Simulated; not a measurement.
Results at the PBE0-D4/def2-TZVP geometry: LUMO energy (PBE0/def2-TZVPP) -2.11 eV; HOMO–LUMO gap (PBE0/def2-TZVPP) 4.64 eV; HOMO energy (B3LYP/def2-TZVPP) -6.57 eV.

Each molecule was computed in one conformer, which needn't be the lowest.

Task: Which molecule gave them?
A. `C[B]([GeH3])[SeH]`
B. `CC(Cl)=C=O`
C. `C=N[SiH](O)[GaH2]`
D. `N[SiH2]C(Cl)Cl`

Result: C. The others give `C[B]([GeH3])[SeH]`: -1.44, 6.32, -7.53; `CC(Cl)=C=O`: -1.72, 4.85, -6.37; `N[SiH2]C(Cl)Cl`: -0.10, 7.48, -7.36.

B3LYP here is the variant with VWN-RPA as its local correlation; programs differ in this.

Wall times of runs on species here: PBE0-D4/def2-TZVP vibrational analysis (2 runs), 1.9 to 2.2 min each. They ran on 2 threads of AMD EPYC 7R13 or Arm Neoverse V2, plus one NVIDIA H100 GPU for one of the runs. Shared hosts and GPUs; development build.
